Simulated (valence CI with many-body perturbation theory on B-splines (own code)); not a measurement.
**From CI to CI+MBPT in Md LXX**

Calculated by valence CI with perturbative core correlation (CI+MBPT): four valence electrons over a frozen Dirac-Fock core [Ar] 3d10, a basis of 11 s, 11 p, 9 d, 7 f, 5 g, 2 h, 1 i functions for each j, with the one-electron correlation potential Σ1 (screened to all orders), the two-electron term Σ2, the three-electron term Σ3, Breit, model QED; selected single and double excitations, second order for the rest (own B-spline code, finite nucleus).

No measured spectrum was set against this ion. As an estimate, large intervals hold to a few tenths of a per cent, small ones and those within an open d or f shell to about a per cent.

Each rung adds one term. CI alone is the Dirac-Coulomb CI over the frozen core; QED comes last and gives the full result, which names the levels. Energies are above (4s^2 4p1/2^2) J=0 on the same rung, in eV.

Levels are named by their leading jj configuration (3d3/2^4 stands for four electrons in 3d with j = 3/2), which in mixed levels can hold well under half, so a name can repeat and another be missing. Letters in brackets count levels of one name in rising energy.

```tsv
Level	CI alone	+ Σ1	+ Σ2	+ Σ3	+ Breit	Full
(4s^2 4p1/2 4p3/2) J=1	520.9	521.5	522.0	522.0	516.3	516.5
(4s^2 4p1/2 4p3/2) J=2	527.5	528.1	528.5	528.5	522.7	522.8
(4s 4p1/2^2 4p3/2) J=2	697.4	697.8	698.2	698.3	696.3	692.3
(4s 4p1/2^2 4p3/2) J=1	719.9	720.3	720.1	720.1	718.1	714.2
(4s^2 4p1/2 4d3/2) J=2	775.1	775.4	775.6	775.6	769.3	768.3
(4s^2 4p1/2 4d3/2) J=1	806.8	807.1	805.9	805.9	800.0	798.8
(4s^2 4p1/2 4d5/2) J=2	894.6	895.0	894.5	894.5	886.8	885.9
(4s^2 4p1/2 4d5/2) J=3	896.6	897.0	896.7	896.7	888.6	887.8
(4s 4p1/2^2 4d3/2) J=1	953.3	953.3	953.4	953.5	951.3	946.0
(4s 4p1/2^2 4d3/2) J=2	960.0	960.0	960.0	960.1	957.8	952.5
(4s^2 4p3/2^2) J=2	1053.3	1054.6	1055.5	1055.5	1044.1	1044.4
(4s^2 4p3/2^2) J=0	1067.6	1068.9	1069.6	1069.6	1058.4	1058.7
(4s 4p1/2^2 4d5/2) J=3	1068.8	1069.0	1068.6	1068.7	1064.5	1059.5
(4s 4p1/2^2 4d5/2) J=2	1081.5	1081.7	1081.1	1081.1	1077.2	1072.1
(4s^2 4p1/2 4f5/2) J=3	1164.0	1164.3	1164.0	1163.9	1155.0	1153.9
(4s^2 4p1/2 4f5/2) J=2	1174.2	1174.6	1174.1	1174.0	1165.3	1164.2
(4s^2 4p1/2 4f7/2) J=3	1203.0	1203.5	1203.0	1202.9	1193.2	1192.2
(4s^2 4p1/2 4f7/2) J=4	1203.7	1204.2	1203.9	1203.8	1193.7	1192.7
(4s 4p1/2 4p3/2^2) J=2 [a]	1209.8	1210.9	1212.0	1212.1	1204.6	1200.6
(4s 4p1/2 4p3/2^2) J=3	1225.0	1226.1	1226.9	1227.0	1219.1	1215.2
(4s 4p1/2 4p3/2^2) J=0	1233.0	1234.0	1234.9	1234.9	1227.4	1223.6
(4s 4p1/2 4p3/2^2) J=1 [a]	1246.7	1247.7	1248.0	1248.0	1240.3	1236.5
(4s 4p1/2 4p3/2^2) J=2 [b]	1248.2	1249.2	1249.4	1249.4	1241.5	1237.7
(4s 4p1/2 4p3/2^2) J=1 [b]	1250.9	1252.0	1251.8	1251.8	1244.3	1240.4
(4s^2 4p3/2 4d3/2) J=2	1322.8	1323.7	1323.2	1323.2	1311.7	1310.5
(4s^2 4p3/2 4d3/2) J=3	1324.7	1325.6	1325.4	1325.5	1313.4	1312.5
(4s^2 4p3/2 4d3/2) J=0	1325.4	1326.3	1326.0	1326.0	1314.5	1313.5
(4s^2 4p3/2 4d3/2) J=1	1325.8	1326.7	1326.3	1326.3	1314.6	1313.6
(4s 4p1/2^2 4f5/2) J=2	1343.4	1343.6	1343.0	1342.9	1338.2	1332.9
(4s 4p1/2^2 4f5/2) J=3	1345.9	1346.0	1345.5	1345.4	1340.5	1335.2
(4s 4p1/2^2 4f7/2) J=4	1379.1	1379.4	1378.9	1378.8	1372.8	1367.6
```

**Question.** How does the ionisation energy move along the ladder, and which term matters most?

**Answer.** CI alone 5593.9, + Σ1 5596.4, + Σ2 5597.1, + Σ3 5596.9, + Breit 5586.1, + QED 5585.3 eV. The largest step is Breit, -10.8 eV. NIST lists 5580 ± 50 eV (theoretical).

The run behind this took 2.5 min of wall time on one thread of Intel Xeon 6975P-C (Granite Rapids). The host was shared with other jobs, which can slow a run.
